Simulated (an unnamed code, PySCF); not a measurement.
This PySCF input computes a CCSD(T)/cc-pVDZ energy:

```python
from pyscf import gto, scf, mp, cc as ccmod

mol = gto.M(
    atom='''
    F     0.66129131    0.55969475   -0.91586189
    H     0.63578828    0.50609220   -1.85111092
    O    -0.64788078   -0.54862392    0.88881943
    H    -0.09629522   -1.12242228    1.45431959
    H    -0.13496538   -0.11661944    0.11449407
    H    -1.17310316    0.08468821    1.41449881
    ''',
    basis='cc-pvdz',
    charge=1,
    spin=0,
    verbose=4,
)

mf = scf.RHF(mol)
mf.conv_tol = 1e-10
mf.max_cycle = 100
mf.kernel()
mp2 = mp.MP2(mf, frozen=2).run()
cc = ccmod.CCSD(mf, frozen=2)
cc.max_cycle = 100
cc.kernel()
et = cc.ccsd_t()
print(f'E(CCSD(T)) = {cc.e_tot + et:.9f}')
```

Write an input for the same energy in the unnamed code and say what it gives.


Unnamed-code input:
```yaml
crystal:
  periodic: [false, false, false]
  atoms:
    - {symbol: F, position_ang: [0.66129131, 0.55969475, -0.91586189]}
    - {symbol: H, position_ang: [0.63578828, 0.50609220, -1.85111092]}
    - {symbol: O, position_ang: [-0.64788078, -0.54862392, 0.88881943]}
    - {symbol: H, position_ang: [-0.09629522, -1.12242228, 1.45431959]}
    - {symbol: H, position_ang: [-0.13496538, -0.11661944, 0.11449407]}
    - {symbol: H, position_ang: [-1.17310316, 0.08468821, 1.41449881]}
basis:
  gaussian:
    orbitals: cc-pVDZ
total_charge: 1
magnetization: {spin_polarized: false}
correlation: {method: ccsd_t, electrons: outside_noble_gas}
```
It gives -176.79192 Eh, and PySCF -176.79193 Eh, a difference of 0.01 mEh.

It need not be the lowest isomer of its formula.
